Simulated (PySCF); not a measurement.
# ³¹P chemical shifts

- GFN2-xTB structure
- GIAO PBE0/pcSseg-1 shieldings
- code: PySCF 2.14.0 with density-fitted response routines
- non-relativistic Hamiltonian, a single conformation, gas phase, equivalent nuclei averaged

Shieldings were converted by a linear fit to measured shifts: ³¹P: δ = 270.09 − 0.828σ (rms 18.1 ppm, 64 shifts vs H3PO4, solution or neat liquid). Occasional misses reach two or three times the rms, and more in compound classes unlike the fitted ones.

Task: Give the ³¹P shifts of `COCCP1(=S)CC=CC1`, `CCC1=C(OC)[P@H](=S)CC1`, `CO[C@H]1C[P@](=S)(C2CC2)C1`, `COC1=C(C)C[P@@](C)(=S)C1`.

Result: 
| compound | environment | δ (ppm) |
| --- | --- | --- |
| COCCP1(=S)CC=CC1 | phosphorus bonded to 3 C, S, in a 5-membered ring | 51.5 |
| CCC1=C(OC)[P@H](=S)CC1 | phosphorus bonded to 2 C, S, H, in a 5-membered ring | 7.1 |
| CO[C@H]1C[P@](=S)(C2CC2)C1 | phosphorus bonded to 3 C, S, in a 4-membered ring | 20.3 |
| COC1=C(C)C[P@@](C)(=S)C1 | phosphorus bonded to 3 C, S, in a 5-membered ring | 37.1 |

Cost: 4 timed runs behind this (PBE0/pcSseg-1 NMR shielding; inputs of 23 atoms) took 61 s to 2.9 min of wall time each, on one thread of Arm Neoverse V1 (where recorded). Some hosts were shared with other jobs.
